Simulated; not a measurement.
Kinetic energies: the exact non-interacting value of the Kohn-Sham orbitals and orbital-free approximations, as 100 (|E| - |E exact|)/|E exact|, negative where the magnitude is too small. Species: B4+ 1s1; Hg2+ [Xe] 4f14 5d10. Method: non-relativistic Kohn-Sham, LDA (Slater exchange, Perdew-Wang correlation), spin-polarised, spherical densities, point nucleus; computed with a radial shooting solver on a logarithmic mesh with Libxc functionals. Every spin shell is full or empty, so the densities are truly spherical. Functionals are evaluated on that one density, not self-consistently.

exact (hartree): B4+ 12.2920; Hg2+ 18397.2
Thomas-Fermi: B4+ -8.37; Hg2+ -4.62
von Weizsacker: B4+ 0.00; Hg2+ -64.62
TF + vW: B4+ +91.63; Hg2+ +30.76
TF + vW/9: B4+ +2.75; Hg2+ -0.69
TF + vW/5: B4+ +11.63; Hg2+ +2.45
APBEK: B4+ +2.09; Hg2+ +0.04
revAPBEK: B4+ +2.98; Hg2+ +0.17
Thakkar: B4+ +2.44; Hg2+ -0.79
LKT: B4+ +62.59; Hg2+ +15.89
PG1: B4+ +55.26; Hg2+ +12.38
DePristo-Kress: B4+ +2.92; Hg2+ -0.21
Ernzerhof: B4+ +6.67; Hg2+ -0.48

Timing: of two timed runs behind this, the shorter took 0.09 s of wall time and the longer 0.4 s, on one thread (processor not recorded).
